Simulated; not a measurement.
## Match the barriers

Saddle point of CH6BrFSi, singlet (CH₅BrSi ([CH3][SiH2][Br]) + HF → CH₅FSi ([CH3][SiH2][F]) + HBr; bonds formed: Si1–F7, Br2–H6; bonds broken: Si1–Br2, H6–F7), PBE0-D4/def2-TZVP structure:

Si1  (-0.368, -0.633, 0.178)
Br2  (1.908, -1.061, -1.073)
H3  (-0.865, -1.718, -0.697)
H4  (-1.133, -0.823, 1.439)
C5  (-0.584, 1.102, -0.429)
H6  (1.829, -0.706, 0.735)
F7  (1.127, -0.540, 1.466)
H8  (-1.636, 1.383, -0.314)
H9  (0.015, 1.792, 0.169)
H10  (-0.292, 1.203, -1.474)
(Å)

Computed with an electronic-structure code (basis: def2-TZVPP, with def2-QZVPP for the basis limit); correlated methods freeze the cores. Filled d shells of the heavier atoms are correlated. The def2 sets are not built for correlating such inner shells, so the correlated values are less sure here. B3LYP uses VWN-RPA correlation. Extrapolation: Hartree–Fock as exp(−7.88 √X), correlation as X^−2.97. Four methods, as single points on the PBE0-D4 structures, gave these electronic barriers from the start structure: 1.057, 1.235, 1.384, 1.752 eV.

(1) The methods were, in alphabetical order, B3LYP-D4, BHLYP-D4, HF, PBE-D4. Which gave which? (Judge from chemistry; the calculation decides.)

The T1 diagnostic stays at or below 0.010.

Results:

(1) Computed: PBE-D4 1.057; B3LYP-D4 1.235; BHLYP-D4 1.384; HF 1.752 eV. For comparison, CCSD(T) at an estimated basis limit (MP2 extrapolated from triple and quadruple zeta, plus CCSD(T) − MP2 in triple zeta) gives 1.325 eV.

Labels in which every atom is bracketed show which atoms are joined, not bond orders.

For scale, one of the runs: CCSD(T)/def2-TZVPP, 236 basis functions, launched by `dft run in.yaml --threads 8 --pin off --events-out ev --progress --plain --max-ram 19148MiB`. The run took 82 s on 8 CPU threads of an Arm Neoverse V2 (shared host), with 4.4 GiB of host memory at its peak.
